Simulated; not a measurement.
Neutral flerovium, configuration [Rn] 5f14 6d10 7s2 7p2 (a chosen configuration; the ground configuration is not known).

Method: scalar-relativistic Kohn-Sham, PW91, spin-polarised, spherical densities, point nucleus; open shells are filled with parallel spins first (spin-orbit coupling, left out, can overturn this in heavy ions); computed with a radial shooting solver on a logarithmic mesh with Libxc functionals.

Energy parts (eV):
part                       energy
total                 -1345304.36
kinetic                1856694.87
electron-nucleus      -3656571.82
Hartree                 473962.87
exchange-correlation    -19390.28

Orbitals (lengths in bohr, moments of r in powers of bohr):
1s up: occ. 1; eigenvalue (eV) -203929.1; <r^4> 5.351e-08; <r^2> 0.0001291; <r> 0.009354
1s down: occ. 1; eigenvalue (eV) -203929.1; <r^4> 5.351e-08; <r^2> 0.0001291; <r> 0.009354
2s up: occ. 1; eigenvalue (eV) -41929.76; <r^4> 6.429e-06; <r^2> 0.001877; <r> 0.03942
2s down: occ. 1; eigenvalue (eV) -41929.76; <r^4> 6.429e-06; <r^2> 0.001877; <r> 0.03942
2p up: occ. 3; eigenvalue (eV) -30724.05; <r^4> 8.422e-06; <r^2> 0.002035; <r> 0.04060
2p down: occ. 3; eigenvalue (eV) -30724.04; <r^4> 8.422e-06; <r^2> 0.002035; <r> 0.04060
3s up: occ. 1; eigenvalue (eV) -11278.51; <r^4> 0.0002318; <r^2> 0.01232; <r> 0.1035
3s down: occ. 1; eigenvalue (eV) -11278.51; <r^4> 0.0002318; <r^2> 0.01232; <r> 0.1035
3p up: occ. 3; eigenvalue (eV) -8305.664; <r^4> 0.0003654; <r^2> 0.01527; <r> 0.1145
3p down: occ. 3; eigenvalue (eV) -8305.658; <r^4> 0.0003654; <r^2> 0.01527; <r> 0.1145
3d up: occ. 5; eigenvalue (eV) -6637.868; <r^4> 0.0002974; <r^2> 0.01310; <r> 0.1059
3d down: occ. 5; eigenvalue (eV) -6637.863; <r^4> 0.0002974; <r^2> 0.01310; <r> 0.1059
4s up: occ. 1; eigenvalue (eV) -3252.295; <r^4> 0.004327; <r^2> 0.05511; <r> 0.2208
4s down: occ. 1; eigenvalue (eV) -3252.288; <r^4> 0.004327; <r^2> 0.05511; <r> 0.2208
4p up: occ. 3; eigenvalue (eV) -2294.876; <r^4> 0.007395; <r^2> 0.07161; <r> 0.2511
4p down: occ. 3; eigenvalue (eV) -2294.869; <r^4> 0.007395; <r^2> 0.07161; <r> 0.2511
4d up: occ. 5; eigenvalue (eV) -1660.982; <r^4> 0.009019; <r^2> 0.07735; <r> 0.2595
4d down: occ. 5; eigenvalue (eV) -1660.974; <r^4> 0.009019; <r^2> 0.07735; <r> 0.2595
4f up: occ. 7; eigenvalue (eV) -1081.453; <r^4> 0.008100; <r^2> 0.06958; <r> 0.2459
4f down: occ. 7; eigenvalue (eV) -1081.446; <r^4> 0.008100; <r^2> 0.06958; <r> 0.2459
5s up: occ. 1; eigenvalue (eV) -861.0658; <r^4> 0.06172; <r^2> 0.2112; <r> 0.4346
5s down: occ. 1; eigenvalue (eV) -861.0521; <r^4> 0.06172; <r^2> 0.2112; <r> 0.4346
5p up: occ. 3; eigenvalue (eV) -542.0701; <r^4> 0.1178; <r^2> 0.2899; <r> 0.5084
5p down: occ. 3; eigenvalue (eV) -542.0576; <r^4> 0.1178; <r^2> 0.2899; <r> 0.5084
5d up: occ. 5; eigenvalue (eV) -309.6513; <r^4> 0.1996; <r^2> 0.3702; <r> 0.5720
5d down: occ. 5; eigenvalue (eV) -309.6347; <r^4> 0.1995; <r^2> 0.3702; <r> 0.5720
6s up: occ. 1; eigenvalue (eV) -164.8754; <r^4> 1.022; <r^2> 0.8563; <r> 0.8771
6s down: occ. 1; eigenvalue (eV) -164.8387; <r^4> 1.022; <r^2> 0.8564; <r> 0.8771
5f up: occ. 7; eigenvalue (eV) -98.1537; <r^4> 0.4506; <r^2> 0.5243; <r> 0.6727
5f down: occ. 7; eigenvalue (eV) -98.1305; <r^4> 0.4504; <r^2> 0.5242; <r> 0.6727
6p up: occ. 3; eigenvalue (eV) -77.3312; <r^4> 2.697; <r^2> 1.368; <r> 1.106
6p down: occ. 3; eigenvalue (eV) -77.3027; <r^4> 2.686; <r^2> 1.366; <r> 1.105
6d up: occ. 5; eigenvalue (eV) -17.1061; <r^4> 13.04; <r^2> 2.783; <r> 1.554
6d down: occ. 5; eigenvalue (eV) -16.8812; <r^4> 12.30; <r^2> 2.720; <r> 1.539
7s up: occ. 1; eigenvalue (eV) -16.0811; <r^4> 42.35; <r^2> 5.268; <r> 2.162
7s down: occ. 1; eigenvalue (eV) -15.3787; <r^4> 40.26; <r^2> 5.135; <r> 2.135
7p up: occ. 2; eigenvalue (eV) -3.6638; <r^4> 375.4; <r^2> 14.67; <r> 3.557
7p down: occ. 0; eigenvalue (eV) -2.5390; <r^4> 358.1; <r^2> 14.41; <r> 3.532

The highest occupied level is 7p up at -3.664 eV. Summed over all electrons, <r^2> = 92.92 bohr^2, which gives a Langevin (diamagnetic) susceptibility term of -73.6 x 10^-6 cm^3/mol. Spin moment in Bohr magnetons: 2.

The calculation behind this took 0.43 s of wall time on one thread (processor not recorded).
